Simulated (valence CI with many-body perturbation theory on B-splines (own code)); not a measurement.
Values are calculated unless marked as measured or tabulated.
# Sensitivity of CI+MBPT for Hf LIX

Method: relativistic CI+MBPT: four valence electrons over a frozen Dirac-Fock core [Ne], radial functions for each j: 6 s, 6 p, 5 d, 3 f, 1 g, with the one-electron correlation potential Σ1 (screened to all orders), the two-electron term Σ2, the three-electron term Σ3, Breit, model QED; selected single and double excitations, second order for the rest, scaled by the run's own slope (own B-spline code, finite nucleus).

The last digits are not significant, and no measured levels were compared; by estimate large intervals hold to a few tenths of a per cent, small ones and those within an open d or f shell to about a per cent.

The reference run has the lowest level (3s^2 3p1/2^2) J=0 and an ionisation energy of 6150.51 eV. Its largest variational space holds 9998 state functions.

Levels are named by their leading jj configuration (3d3/2^4 stands for four electrons in 3d with j = 3/2), which in mixed levels can hold well under half, so a name can repeat and another be missing.

Changed runs:
A. factor on the speed of light 1 → 10; QED terms on → off; scale of Σ2 1 → 0.8
B. highest l with Σ1, explicit Σ2 and valence Breit (higher l get mean screening factors) 3 → 0
C. correlating orbitals by l 3 3 3 2 1 → 4 4 3 0 0; scale of Σ2 1 → 0
D. box radius (bohr) 1.4286 → 0.38 (bad on purpose)

Excitation energies of the reference run in cm⁻¹, and shifts in cm⁻¹:

```
                 Level  Reference         A      B      C
(3s^2 3p1/2 3p3/2) J=1    2453020  -2444673  -1478  -1680
(3s^2 3p1/2 3p3/2) J=2    2526180            +2474   -740
(3s 3p1/2^2 3p3/2) J=2    3753720            -5965  -1112
(3s 3p1/2^2 3p3/2) J=1    3971690  -2887657  -5313  +1712
(3s^2 3p1/2 3d3/2) J=2    4168880            +3482  +2360
(3s^2 3p1/2 3d3/2) J=1    4506550            +4343  +9180
(3s^2 3p1/2 3d5/2) J=2    4895360             +197  +4930
(3s^2 3p1/2 3d5/2) J=3    4903550            +4699  +4595
    (3s^2 3p3/2^2) J=2    5034170            -1533  -2279
    (3s^2 3p3/2^2) J=0    5193500  -4904120  -5066  -1084
(3s 3p1/2^2 3d3/2) J=1    5501630            -7870  +3420
(3s 3p1/2^2 3d3/2) J=2    5558440            -4975  +4137
Ionisation energy (eV)    6150.51   -388.78  +4.71  -0.29
```

A blank means that the level has no clear partner in that run.

Run D: It gave no result. The program said: "need at least one array to concatenate".

Timing: 5 timed runs behind this (1 unconverged or failed) lasted 5.9 to 18 s of wall time each (median 14 s), on one thread of Intel Xeon Platinum 8259CL (Skylake/Cascade Lake). The hosts were shared with other jobs.
